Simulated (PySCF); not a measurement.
Start geometry of `FC(F)(F)[SiH2]C([SiH3])[SiH3]` from GFN2-xTB (Å):
```
atom  x, y, z in Å
F1    -2.859    0.199    0.419
C2    -2.339   -0.679   -0.435
F3    -2.375   -0.094   -1.660
F4    -3.178   -1.694   -0.501
Si5   -0.559   -1.250    0.106
C6     0.637    0.146   -0.331
Si7    0.119    1.873    0.309
Si8    2.432   -0.320    0.189
H9    -0.722   -1.492    1.567
H10   -0.365   -2.497   -0.612
H11    0.644    0.215   -1.412
H12   -0.096    1.806    1.762
H13   -1.129    2.324   -0.390
H14    1.178    2.818    0.018
H15    3.338    0.721   -0.213
H16    2.463   -0.490    1.652
H17    2.796   -1.571   -0.459
```

**Question.** What comes out of this run: PBE0-D3(BJ)/def2-SVP geometry optimisation, gas phase in PySCF 2.14.0?

**Answer.** 
```
atom  x, y, z in Å
F1    -2.7626    0.5154    0.3873
C2    -2.4257   -0.5339   -0.3854
F3    -2.5027   -0.1189   -1.6604
F4    -3.3686   -1.4698   -0.2119
Si5   -0.6553   -1.1929    0.0315
C6     0.6155    0.1214   -0.3631
Si7    0.2459    1.8204    0.3940
Si8    2.3585   -0.4458    0.1011
H9    -0.6616   -1.5505    1.4784
H10   -0.4680   -2.4115   -0.8066
H11    0.6080    0.2433   -1.4629
H12   -0.1408    1.6560    1.8271
H13   -0.8502    2.5024   -0.3509
H14    1.4769    2.6674    0.3285
H15    3.3674    0.5028   -0.4570
H16    2.4944   -0.4812    1.5893
H17    2.6276   -1.8167   -0.4335
```

The energy falls by 0.191 eV over 11 energy and gradient evaluations, the largest force component goes from 0.0297 to 4.1e-04 Eh/bohr, and the atoms move by 0.173 Å rms after alignment. The bond that changes most is Si8–H15 (SiH3 silicon to Si–H hydrogen), which lengthens by 0.056 Å. Bonds longer at the end by more than 0.005 Å: 9 of 16; shorter: 6. Among the angles that change most is C6–Si5–H10, from 115.8° to 111.7°. Among the dihedrals that turn most is F1–C2–Si5–H10, from 160° to 175°. Rotational constants go from 1881, 674.6, 563.7 to 1919, 673.4, 565.6 MHz. The orientation of the end geometry is arbitrary; only internal coordinates are fixed.

The run used 169 basis functions and 68 SCF cycles in all. The run took 4.6 min wall on an Arm Neoverse N1 with one thread, no GPU, shared host, and the process peaked at 0.71 GiB of memory.

Whether it is a minimum is left open (no frequencies). The numbers are those of one conformer.
